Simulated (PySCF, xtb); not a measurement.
Ga(H)2(NCO) (CH2GaNO), SMILES O=C=[N][GaH2].

Harmonic wavenumbers (cm⁻¹) from GFN2-xTB (xtb) at its own minimum, in rising order: 70, 88, 388, 406, 415, 520, 528, 674, 1452, 1724, 1727, 2467.

Problem. What does ωB97X-D3(BJ)/def2-SVP (PySCF) give at its own minimum? (Estimate from the structure and the level; the computed values follow.)

Solution. 53, 87, 448, 557, 629, 643, 648, 766, 1514, 2059, 2064, 2446. Paired by order, the mean absolute difference is 128 cm⁻¹ and the zero-point energies are 14.9 and 17.0 kcal/mol.
